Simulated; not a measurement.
The numbers below are computed, except where a source is named.
Species: U IV. Configuration: [Rn] 5f3.

Code: a radial shooting solver on a logarithmic mesh with Libxc functionals. Model: Dirac Kohn-Sham, PBE, spin-unpolarised, spherical densities, finite nucleus; open shells are shared between the two j in proportion to 2j + 1; Fermi nuclear charge, rms radius 5.8571 fm.

Energy parts (hartree):
part                       energy
total                 -28063.5022
kinetic                34314.3772
electron-nucleus      -72297.1262
Hartree                10397.0372
exchange-correlation    -477.7904

Orbitals (lengths in bohr, moments of r in powers of bohr; r(max) is where P^2 peaks; r(90%) holds 90 % of the orbital's charge):
orbital     occ.  eigenvalue (hartree)    r(max)       <r^4>  r(90%)  small-component weight
1s1/2          2             -4250.729  0.008131   1.964e-07  0.0253                1.27e-01
2s1/2          2             -794.6203   0.04858  0.00002664  0.0895                3.00e-02
2p1/2          2             -767.0896   0.03464  0.00001520  0.0775                3.02e-02
2p3/2          4             -626.4615   0.04357  0.00002871  0.0910                2.55e-02
3s1/2          2             -201.2081    0.1371   0.0009472   0.217                1.03e-02
3p1/2          2             -188.5021    0.1268   0.0008020   0.209                1.03e-02
3p3/2          4             -156.1029    0.1446    0.001275   0.235                8.89e-03
3d3/2          4             -135.6694    0.1112   0.0008071   0.210                8.79e-03
3d5/2          6             -129.0933    0.1159   0.0009216   0.217                8.44e-03
4s1/2          2             -51.87781    0.3051     0.01924   0.459                3.73e-03
4p1/2          2             -46.11622    0.3009     0.01957   0.462                3.64e-03
4p3/2          4             -37.67052    0.3354     0.02983   0.513                3.11e-03
4d3/2          4             -28.41088    0.3232     0.03136   0.521                2.90e-03
4d5/2          6             -26.85687    0.3331     0.03524   0.536                2.77e-03
4f5/2          6             -14.69107    0.2835     0.03776   0.546                2.43e-03
4f7/2          8             -14.28628    0.2878     0.03997   0.554                2.38e-03
5s1/2          2             -12.15824    0.6346      0.3495   0.943                1.20e-03
5p1/2          2              -9.91746    0.6529      0.4203   0.989                1.10e-03
5p3/2          4              -7.92197    0.7246      0.6468    1.10                9.23e-04
5d3/2          4              -4.62540    0.7839       1.109    1.26                7.31e-04
5d5/2          6              -4.32941    0.8075       1.263    1.31                6.92e-04
5f5/2    1.28571              -0.95633     1.050       11.33    2.24                3.08e-04
5f7/2    1.71429              -0.92415     1.071       12.56    2.30                2.95e-04
6s1/2          2              -2.57401     1.352       8.255    2.08                2.93e-04
6p1/2          2              -1.92166     1.474       12.98    2.34                2.36e-04
6p3/2          4              -1.58553     1.661       21.18    2.64                1.85e-04
6d3/2          0              -0.83395     2.158       77.50    3.68                9.84e-05
6d5/2          0              -0.80381     2.235       87.88    3.80                9.23e-05
7s1/2          0              -0.80033     3.074       198.9    4.61                6.55e-05
7p1/2          0              -0.63454     3.511       339.5    5.28                5.18e-05
7p3/2          0              -0.56910     3.876       487.2    5.77                4.51e-05

The highest occupied level is 5f7/2 at -25.147 eV. Summed over all electrons, <r^2> = 52.08 bohr^2, which gives a Langevin (diamagnetic) susceptibility term of -41.2 x 10^-6 cm^3/mol. For comparison, the ionisation energy in NIST's Atomic Spectra Database is 37 eV (measured). In exact Kohn-Sham theory the highest level is minus the ionisation energy, but local and semilocal functionals leave it too shallow, through self-interaction and a potential that decays too fast; potentials with the right tail come closer.

Beside tabulated values, note that spin-unpolarised runs miss the spin-polarisation part of the exchange energy of open shells.

Cost: the calculation behind this needed 0.17 s of wall time on one thread (processor not recorded).
